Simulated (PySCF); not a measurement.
## How methods differ on the excitation energy of Md

Md [Rn] 5f13 7s2 (2F) → Md [Rn] 5f12 7s2 7p1 (high-spin determinant), as a difference of total energies. All numbers are calculated (PySCF 2.14, scalar relativity by spin-free X2C-1e, in cc-pVDZ-X2C). Correlated levels: valence: [Xe] 4f14 5d10 frozen. The calculations carry no spin-orbit coupling.

```json
{"method": "UHF", "excitation energy (cm⁻¹)": "27912"}
{"method": "MP2 (valence)", "excitation energy (cm⁻¹)": "53849"}
{"method": "SCS-MP2 (valence)", "excitation energy (cm⁻¹)": "50649"}
{"method": "CCSD (valence)", "excitation energy (cm⁻¹)": "43678"}
{"method": "CCSD(T) (valence)", "excitation energy (cm⁻¹)": "44656"}
```

A first-order spin-orbit estimate (lowest level to lowest level, LS coupling) adds -0.465 eV.

The basis was made for the ground configuration and has no added diffuse functions, so the excitation energy can come out too high.

One determinant can mix LS terms or lose the atom's symmetry, so its energy needn't be that of a pure term.
